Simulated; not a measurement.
# Molecular dynamics of CH₁₀O₂Si

Input file:

```yaml
crystal:
  periodic: [false, false, false]
  atoms:
    - { symbol: Si, position_ang: [-0.556903, -0.23484, -0.682024] }
    - { symbol: H, position_ang: [0.944774, -0.713582, 0.068197] }
    - { symbol: H, position_ang: [-0.674969, -1.642464, -1.181201] }
    - { symbol: H, position_ang: [-1.986722, 0.251662, -0.971446] }
    - { symbol: C, position_ang: [0.411429, 0.992715, -1.749848] }
    - { symbol: H, position_ang: [-0.115343, -0.192751, 1.922214] }
    - { symbol: O, position_ang: [-0.951201, 0.081739, 1.080033] }
    - { symbol: H, position_ang: [1.174796, -0.699387, 1.223342] }
    - { symbol: O, position_ang: [0.944912, -0.578018, 2.297161] }
    - { symbol: H, position_ang: [1.405988, 0.611493, -2.027621] }
    - { symbol: H, position_ang: [0.559591, 1.926381, -1.179077] }
    - { symbol: H, position_ang: [-0.158284, 1.249176, -2.658127] }
    - { symbol: H, position_ang: [-1.84025, 0.4322, 1.230005] }
    - { symbol: H, position_ang: [0.842286, -1.484521, 2.628492] }
magnetization:
  spin_polarized: true
basis:
  gaussian: { orbitals: def2-SVP }
hamiltonian:
  xc: b3lyp
  dispersion: d4
md:
  timestep: 0.5
  n_steps: 200
  ensemble: nve
  temperature: 300.0
  initial_velocities: maxwell_boltzmann
  seed: 11244
```

Command:

```bash
$ dft run input.yaml --threads 4 --pin off --max-ram 5120MiB --backend cpu --events-out ev --progress --plain --runs-dir out
```

It starts at the highest image of a converged band. Of that band: Neighbouring images differ by up to 1.6 eV, so the band resolves the path poorly. A vibrational analysis at the climbing image gives one clearly imaginary mode, 1185i cm⁻¹: a first-order saddle point.

Output, in part (step lines, the closing report, with atoms numbered from 0):

```
md step     0: t =     0.00 fs  T =   300.0 K  F+E_penalty+E_count = -13165.20703940 eV  E_kin = 0.465336 eV  conserved = -13164.74170340 eV  (28 SCF iters)
[... lines left out ...]
Total energy: -13166.04412895 eV, -483.8431974738 hartree
Atom 0 at    -0.956606    -0.267088    -0.855518 Å, force    -0.121483    -1.185054     0.617628 eV/Å
Atom 1 at     7.886744    -0.554379     0.455422 Å, force     0.643609    -0.044573    -0.386269 eV/Å
Atom 2 at    -0.350148    -1.608883    -0.331432 Å, force    -0.289676     0.998307    -0.442015 eV/Å
Atom 3 at    -1.930927    -0.597638    -1.954044 Å, force    -0.283655    -0.140719     0.524607 eV/Å
Atom 4 at     0.091623     1.012650    -1.668638 Å, force     1.643844    -0.488152    -0.336981 eV/Å
Atom 5 at     0.909521    -0.307637     2.868894 Å, force     0.083129     0.270134     0.092862 eV/Å
Atom 6 at    -1.522070     0.534161     0.536156 Å, force     0.048123    -0.286025    -0.494983 eV/Å
Atom 7 at     7.252412    -0.509690     0.835562 Å, force    -0.644594     0.044393     0.386673 eV/Å
Atom 8 at     1.553650    -1.007419     3.048160 Å, force    -0.743807    -0.581137    -0.499562 eV/Å
Atom 9 at     1.158020     0.778596    -1.888761 Å, force    -0.444913    -0.340367    -0.245291 eV/Å
Atom 10 at     0.225984     1.761918    -0.906685 Å, force    -0.182455     1.132977     0.301707 eV/Å
Atom 11 at    -0.394605     1.366778    -2.581125 Å, force    -0.010472     0.383230    -0.037963 eV/Å
Atom 12 at    -1.305136     1.474077     0.447006 Å, force    -0.272793    -0.099380     0.196639 eV/Å
Atom 13 at     1.046209    -1.769361     2.688740 Å, force     0.575142     0.336365     0.322948 eV/Å
Dipole moment:    -0.173270     0.305944    -0.431681 e Å
```

The steps, from the saved trajectory:

```csv
time (fs),T (K),potential energy less start (eV),conserved less start (meV/atom)
0.0,300,0.000,0.00
3.0,183,0.183,0.13
6.0,164,0.212,0.07
9.0,151,0.233,0.09
12.0,180,0.188,0.10
15.0,342,-0.064,0.07
18.0,417,-0.180,0.12
21.0,687,-0.602,-0.12
24.0,719,-0.648,0.12
27.0,743,-0.686,0.08
30.0,841,-0.840,-0.04
33.0,888,-0.910,0.08
36.0,958,-1.018,0.27
39.0,1048,-1.158,0.08
42.0,1134,-1.296,-0.12
45.0,1164,-1.341,-0.10
48.0,1057,-1.172,0.13
51.0,1023,-1.122,-0.10
54.0,1021,-1.121,-0.13
57.0,938,-0.988,0.10
60.0,946,-0.999,0.26
63.0,937,-0.987,0.13
66.0,986,-1.066,-0.18
69.0,1021,-1.122,-0.26
72.0,880,-0.896,0.19
75.0,897,-0.923,0.18
78.0,907,-0.941,0.03
81.0,943,-0.999,-0.12
84.0,891,-0.918,-0.06
87.0,762,-0.714,0.20
90.0,847,-0.850,-0.09
93.0,859,-0.868,-0.08
96.0,831,-0.824,0.01
99.0,785,-0.750,0.17
```

The run went to its last step. The conserved energy stayed within 0.3 meV per atom of its start (net change -0.2 meV per atom), so the integration is sound. The kinetic energy rose, since the run started high on the potential surface and went downhill. It ends in pieces (CH6OSi + H2 + H2O), so much of that is their flight and rotation, not heat. A run of 0.1 ps of so small a system gives no equilibrium averages. The orbitals stay closed-shell, which can raise the energy where a bond breaks towards radicals; this wasn't checked here.

Between its relaxed ends the band would form Si1–O7, H2–H8, H6–O9 and break Si1–H2, H6–O7, H8–O9. These pairs go: Si1–O7 1.83 → 1.70 Å, H2–H8 1.18 → 0.74 Å, H6–O9 1.19 → 0.97 Å, Si1–H2 1.75 → 8.94 Å, H6–O7 1.22 → 3.47 Å, H8–O9 1.10 → 6.13 Å. In the last frame they stand as after the step (other bonds may differ from the relaxed reactants and products). It ends as CH6OSi + H2 + H2O. Pairs count as bonded within 1.25 times the sum of covalent radii (0.12 Å more for H–H).

Last frame:

```xyz
14
Properties=species:S:1:pos:R:3
Si -0.957 -0.267 -0.856
H 7.887 -0.554 0.455
H -0.350 -1.609 -0.331
H -1.931 -0.598 -1.954
C 0.092 1.013 -1.669
H 0.909 -0.308 2.869
O -1.522 0.534 0.536
H 7.252 -0.510 0.836
O 1.554 -1.007 3.048
H 1.158 0.779 -1.889
H 0.226 1.762 -0.907
H -0.395 1.367 -2.581
H -1.305 1.474 0.447
H 1.046 -1.769 2.689
```

Run time: 11 min on 4 threads of Arm Neoverse N1, on a shared host, peak memory 0.32 GiB.
